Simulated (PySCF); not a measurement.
PySCF was given this input:
```python
from pyscf import gto, scf, dft
from pyscf.geomopt import geometric_solver

mol = gto.Mole()
mol.atom = '''
    O     0.018863   -0.001951    0.085867
    H    -0.066020    0.756361   -0.466917
    H    -0.002376   -0.768169   -0.428641
'''
mol.basis = 'cc-pvdz'
mol.charge = 0
mol.spin = 0
mol.verbose = 3
mol.build()

def method(m):
    mf = dft.RKS(m)
    mf.xc = 'pbe0'
    return mf

conv, mol_eq = geometric_solver.kernel(method(mol), maxsteps=100)
print('optimisation converged:', conv)
print(mol_eq.tostring(format='xyz'))
mf = method(mol_eq)
mf.kernel()
```

Task: Give the nuclear repulsion energy at the level PBE0/cc-pVDZ (PySCF).

Result: 9.1283 Eh

Task: Predict the HOMO energy from PBE0/cc-pVDZ.

Result: -8.20 eV

Task: Predict the dipole moment from PBE0/cc-pVDZ.

Result: 1.96 D

Task: Estimate the HOMO-LUMO gap that PBE0/cc-pVDZ returns for this input.

Result: 10.07 eV

Task: What is the computed number of basis functions (PBE0/cc-pVDZ)?

Result: 24
